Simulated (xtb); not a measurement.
The xtb input:
```
$ xtb mol.xyz --gfn 2 --uhf 1 --json

# file mol.xyz
9

H     -0.02216819     0.02578181     2.07218703
N     -0.01100368     0.03722541     1.06501021
C      0.01577759     1.15962534     0.28207507
C     -0.02026850    -1.06664492     0.26860244
C      0.02280243     0.72853871    -1.00533804
C      0.00054728    -0.66735377    -1.04553609
H      0.02721740     2.14433730     0.70122733
H     -0.04086179    -2.05616890     0.68202308
H     -0.00031443    -1.29952021    -1.90932923
```

Problem. What dipole moment does xtb with GFN2-xTB give?

Solution. 2.58 D

Problem. Estimate the partial charges in atom order that GFN2-xTB returns for this input.

Solution. H1 0.15, N2 -0.09, C3 -0.01, C4 -0.01, C5 -0.08, C6 -0.05, H7 0.03, H8 0.03, H9 0.03

Problem. Give the total energy at the level GFN2-xTB.

Solution. -13.3956 Eh
